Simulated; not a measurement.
Reactions of CH7InOSSi, SMILES `[SiH3]O[CH](S)[InH2]`.

Program: an electronic-structure code. Geometries: PBE0-D4/def2-TZVP. ΔE: electronic, gas phase. CBS: MP2 limit from def2 TZ/QZ plus the TZ coupled-cluster correction, frozen cores. def2 core potentials past Kr. For In outer-core shells are correlated without core-valence functions, which leaves a few kJ/mol of doubt a bond. Each species was taken in one conformer, which may not be the lowest. Close contacts that the SMILES don't draw, and that count in the energies: S···Al 2.50 Å in `[AlH2][CH](S)O[SiH3]`; S···B 2.08 Å in `B[SiH](F)S`; S···B 2.09 Å in `B[SiH](F)[S][InH2]`.

(1) Order these by ΔE at CCSD(T)/CBS, lowest first. (Estimate.)
A. `[SiH3]O[CH](S)[InH2]` + `B[SiH](F)S` → `B[SiH](F)[S][InH2]` + `[SiH3]OCS`
B. `[SiH3]O[CH](S)[InH2]` + CH₃NH₂ → `C[NH][InH2]` + `[SiH3]OCS`
C. `[SiH3]O[CH](S)[InH2]` + ethanol → `CC[O][InH2]` + `[SiH3]OCS`
D. `[SiH3]O[CH](S)[InH2]` + `C=[CH][AlH2]` → `C=[CH][InH2]` + `[AlH2][CH](S)O[SiH3]`
E. `[SiH3]O[CH](S)[InH2]` + `CC[O][AlH2]` → `CC[O][InH2]` + `[AlH2][CH](S)O[SiH3]`

Largest T1 diagnostic: 0.016, for `C[NH][InH2]`.

Results:

(1) A (-157.9 kJ/mol), C (-49.6 kJ/mol), B (-35.6 kJ/mol), D (-3.3 kJ/mol), E (+75.6 kJ/mol).

Wall times of runs on species here: PBE0-D4/def2-TZVP vibrational analysis (11 runs), 25 s to 5.3 min each. They ran on 2 to 4 threads of various AMD EPYC, Arm Neoverse and Intel Xeon processors (where recorded). Some shared hosts; development build.
